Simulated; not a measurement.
`BC=S` + `[SiH3]N[SiH2]Cl` → `BN([SiH3])[SiH2]Cl` + `C=S` at 400 K and 1 bar (ligand exchange at a B–C bond).

Computed with an electronic-structure code on PBE0-D4/def2-TZVP structures; ΔE is electronic, products minus reactants. CCSD(T)/CBS is the MP2 limit (def2-TZVPP, def2-QZVPP) plus CCSD(T) − MP2 in def2-TZVPP, frozen cores. This one scheme is used for every species. One conformer a species, not always the lowest. Close contacts that the SMILES don't draw, and that count in the energies: S···B 2.17 Å in `BC=S`.

```json
{"species": "`BC=S`", "CCSD(T)/CBS energy (Eh)": "-462.37211", "H − E (kJ/mol)": "115.2", "S (J/(mol·K))": "285.9"}
{"species": "`[SiH3]N[SiH2]Cl`", "CCSD(T)/CBS energy (Eh)": "-1096.34659", "H − E (kJ/mol)": "192.1", "S (J/(mol·K))": "387.8"}
{"species": "`BN([SiH3])[SiH2]Cl`", "CCSD(T)/CBS energy (Eh)": "-1121.76437", "H − E (kJ/mol)": "229.3", "S (J/(mol·K))": "419.1"}
{"species": "`C=S`", "CCSD(T)/CBS energy (Eh)": "-436.98974", "H − E (kJ/mol)": "79.4", "S (J/(mol·K))": "242.5"}
```

H − E and S are ideal-gas, rigid-rotor, harmonic terms from PBE0-D4/def2-TZVP, for one conformer and one mirror image of each species. 1 Eh = 2625.50 kJ/mol, R = 8.31446 J/(mol·K).

Q: By hand: ΔE, ΔH, ΔS and ΔG.

A: ΔE = (-1121.76437) + (-436.98974) − (-462.37211) − (-1096.34659) = -0.03541 Eh = -93.0 kJ/mol. Δ(H − E) = 229.3 + 79.4 − 115.2 − 192.1 = 1.4, so ΔH = -91.6 kJ/mol. ΔS = 419.1 + 242.5 − 285.9 − 387.8 = -12.1 J/(mol·K). ΔG = -91.6 − 400 × (-12.1)/1000 = -86.8 kJ/mol.

Q: By hand: the equilibrium constant, and the temperature at which ΔG would vanish if ΔH and ΔS stayed fixed.

A: log₁₀ K = −ΔG/(RT ln 10) = 11.3. ΔG = 0 at ΔH/ΔS = 7570 K, far beyond where these terms or the molecules hold.

The number of gas molecules stays the same, so ΔS is small and ΔH decides. A doubt of 5 kJ/mol in ΔE shifts log₁₀ K by 0.7 here. Other conformers and mirror images would add mixing entropy, several J/(mol·K) or more a flexible species. Modes under 60 cm⁻¹, often nearly free rotors, make the harmonic entropy too high. These are equilibria of isolated gas molecules and say nothing of rates. Largest T1 diagnostic: 0.021 (customary marks: 0.02 for closed shells, 0.045 for open ones).

Wall times of runs on species here (4 to 12 atoms): PBE0-D4/def2-TZVPP single point (4 runs), 0.6 to 3.4 s each on 2 to 4 threads; PBE0-D4/def2-TZVP relaxation (4 runs), 3.9 to 76 s each on 2 to 4 threads; MP2/def2-QZVPP single point (2 runs), 20 to 24 s each on 2 to 4 threads; CCSD(T)/def2-TZVPP single point (4 runs), 1.8 s to 2.8 min each on 2 to 4 threads; PBE0-D4/def2-TZVP vibrational analysis (4 runs), 12 s to 2.8 min each on 2 to 4 threads; CCSD(T)/def2-QZVPP single point (2 runs), 19 s to 3.9 min each on 2 threads. They ran on various Arm Neoverse and Intel Xeon processors (where recorded). Some hosts were shared, and the program was a development build.
